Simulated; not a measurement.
Reactions of C₂H₉NOSi, SMILES `OCCN[SiH3]`.

Isolated molecules relaxed with PBE0-D4/def2-TZVP; ΔE leaves out vibrations. CCSD(T)/CBS adds triple-zeta CCSD(T) − MP2 to the extrapolated MP2 energy (def2 sets, frozen cores). This one scheme is used for every species. Functionals use def2-TZVPP. For Ge outer-core shells are correlated without core-valence functions, which leaves a few kJ/mol of doubt a bond. Scalar relativity is left out up to krypton. One conformer a species, not always the lowest.

```tsv
reaction	CCSD(T)/CBS(def2) (eV)
`OCCN[SiH3]` + `[OH][Al]([OH])[F]` → `[OH][Al]([F])[O][SiH3]` + `NCCO`	-0.65
`OCCN[SiH3]` + `F[SiH2]P` → `F[SiH2]P[SiH3]` + `NCCO`	0.17
`OCCN[SiH3]` + `BF` → `OCCBF` + `N[SiH3]`	?
`OCCN[SiH3]` + `C[O][Al]([OH])[F]` → `C[O][Al]([F])[O][SiH3]` + `NCCO`	?
`OCCN[SiH3]` + `[SiH3][GeH3]` → `[SiH3][GeH2][SiH3]` + `NCCO`	0.22
`OCCN[SiH3]` + H₂S → `[SiH3]NCS` + CH₃OH	0.29
`OCCN[SiH3]` + H₂ → `CN[SiH3]` + CH₃OH	-0.36
`OCCN[SiH3]` + `C[SiH](N)S` → `C[SiH](S)N[SiH3]` + `NCCO`	-0.14
`OCCN[SiH3]` + CH₃OH → `COCCO` + `N[SiH3]`	-0.07
`OCCN[SiH3]` + `BN` → `BNCO` + `CN[SiH3]`	?
```

(1) Fill in the missing values. (Best estimate.)

Largest T1 diagnostic: 0.013, for `BF`.

Results:

(1) The calculation gave: `OCCN[SiH3]` + `BF` → `OCCBF` + `N[SiH3]`: -0.83 eV; `OCCN[SiH3]` + `C[O][Al]([OH])[F]` → `C[O][Al]([F])[O][SiH3]` + `NCCO`: -0.65 eV; `OCCN[SiH3]` + `BN` → `BNCO` + `CN[SiH3]`: +0.20 eV.

Wall times of runs on species here (2 to 14 atoms): PBE0-D4/def2-TZVPP single point (23 runs), 0.05 to 7.5 s each on 2 to 4 threads, plus one NVIDIA H100 GPU for 2 of the runs; PBE0-D4/def2-TZVP vibrational analysis (17 runs), 0.15 s to 4.9 min each on 2 to 4 threads. They ran on various AMD EPYC, Arm Neoverse and Intel Xeon processors (where recorded). Some hosts and some GPUs were shared with other jobs. The program was a development build.
